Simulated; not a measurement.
The uranium ion U73+, configuration [Ar] 3d1 (the NIST ground configuration). Calculated with a radial shooting solver on a logarithmic mesh with Libxc functionals: Dirac Kohn-Sham, PBE, spin-unpolarised, spherical densities, point nucleus; open shells are shared between the two j in proportion to 2j + 1.

Normalised radial functions P(r) = r R(r) (large component), r in bohr:

| r | 3s1/2 | 3p1/2 | 3d3/2 |
|---|---|---|---|
| 0.0007532 | 0.5000 | 0.0847 | 0.0002 |
| 0.001046 | 0.6162 | 0.1132 | 0.0004 |
| 0.00144 | 0.7454 | 0.1519 | 0.0007 |
| 0.001983 | 0.8849 | 0.2064 | 0.0014 |
| 0.002753 | 1.0254 | 0.2864 | 0.0030 |
| 0.003791 | 1.1357 | 0.3982 | 0.0063 |
| 0.005221 | 1.1799 | 0.5563 | 0.0132 |
| 0.007247 | 1.0962 | 0.7804 | 0.0286 |
| 0.009981 | 0.8173 | 1.0661 | 0.0610 |
| 0.01374 | 0.2863 | 1.4004 | 0.1283 |
| 0.01908 | -0.5037 | 1.7187 | 0.2679 |
| 0.02628 | -1.3333 | 1.8419 | 0.5262 |
| 0.03618 | -1.8111 | 1.5272 | 0.9676 |
| 0.05023 | -1.3804 | 0.5105 | 1.6368 |
| 0.06917 | 0.1544 | -1.0751 | 2.3878 |
| 0.09526 | 2.0988 | -2.5678 | 2.8969 |
| 0.1322 | 3.0351 | -2.9706 | 2.7143 |
| 0.1821 | 2.2481 | -2.0217 | 1.7867 |
| 0.2508 | 0.8788 | -0.7654 | 0.7267 |
| 0.3482 | 0.1484 | -0.1294 | 0.1450 |
| 0.4794 | 0.0091 | -0.0082 | 0.0118 |

3s1/2: eigenvalue -10782.9 eV, 2 radial nodes at r = 0.0156, 0.0674 bohr, <r> = 0.139 bohr, 90 % of the charge inside 0.205 bohr. 3p1/2: eigenvalue -10505.7 eV, 1 radial node at r = 0.0562 bohr, <r> = 0.130 bohr, 90 % of the charge inside 0.196 bohr. 3d3/2: eigenvalue -9124.8 eV, 0 radial nodes, <r> = 0.124 bohr, 90 % of the charge inside 0.190 bohr.

The calculation behind this needed 0.07 s (wall time) on one thread (processor not recorded).
